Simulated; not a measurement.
Results of a calculation; reference values are marked as such.
Initial-state core-level shifts of neutral lawrencium when its valence configuration changes from [Rn] 5f14 7s2 7p1. Level of theory: scalar-relativistic Kohn-Sham, PBE, spin-polarised, spherical densities, finite nucleus; open shells are filled with parallel spins first (spin-orbit coupling, left out, can overturn this in heavy ions); Fermi nuclear charge, rms radius 5.95 fm (estimated from 0.836 A^(1/3) + 0.57 fm) (a radial shooting solver on a logarithmic mesh with Libxc functionals). Shifts are changes of the shell-averaged eigenvalues in eV (positive: less bound); the change of the density at the nucleus, which sets a Mossbauer isomer shift, is in e/bohr^3, on a base of 1.782e+07.

5f14 6d1 7s1 7p1: 1s +0.959; 2p +1.012; 3p +0.997; 4f +0.995; density at nucleus -457
5f14 6d1 7s2: 1s +2.571; 2p +2.608; 3p +2.589; 4f +2.590; density at nucleus -102
5f14 7s1 7p2: 1s -1.605; 2p -1.592; 3p -1.585; 4f -1.588; density at nucleus -422
5f14 6d1.5 7s1 7p0.5: 1s +2.113; 2p +2.182; 3p +2.159; 4f +2.159; density at nucleus -473
5f14 7p3: 1s -3.349; 2p -3.319; 3p -3.303; 4f -3.308; density at nucleus -874
5f13 6d1 7s1 7p2: 1s -7.698; 2p -7.962; 3p -8.347; 4f -8.312; density at nucleus -114
5f13.5 6d0.5 7p3: 1s -6.362; 2p -6.465; 3p -6.640; 4f -6.630; density at nucleus -757
5f14 6d2 7p1: 1s +1.492; 2p +1.596; 3p +1.570; 4f +1.569; density at nucleus -880
5f13.5 6d0.5 7s2 7p1: 1s -3.111; 2p -3.246; 3p -3.430; 4f -3.415; density at nucleus +176

Cost: 10 timed runs behind this took 0.3 to 0.32 s of wall time each (median 0.3 s), on one thread (processor not recorded).
